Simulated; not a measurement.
Harmonic frequencies (cm⁻¹) at PBE0-D4/def2-TZVP from the program: 139, 145, 156, 211, 222, 263, 293, 408, 538, 742, 780, 806, 857, 958, 1283, 1440, 1442, 3061, 3151, 3159, 3916.

Each molecule was computed in one conformer, which needn't be the lowest.

Task: Which molecule is it?
A. `C[SiH2]F`
B. `C[SiH](F)Br`
C. `C[Si](O)(Cl)Br`
D. `C[SiH](F)C#N`

Result: C.

Wall times of runs on species here: PBE0-D4/def2-TZVP vibrational analysis (4 runs), 59 s to 5.1 min each. They ran on 2 to 4 threads of various AMD EPYC, Arm Neoverse and Intel Xeon processors (where recorded). Some shared hosts; development build.
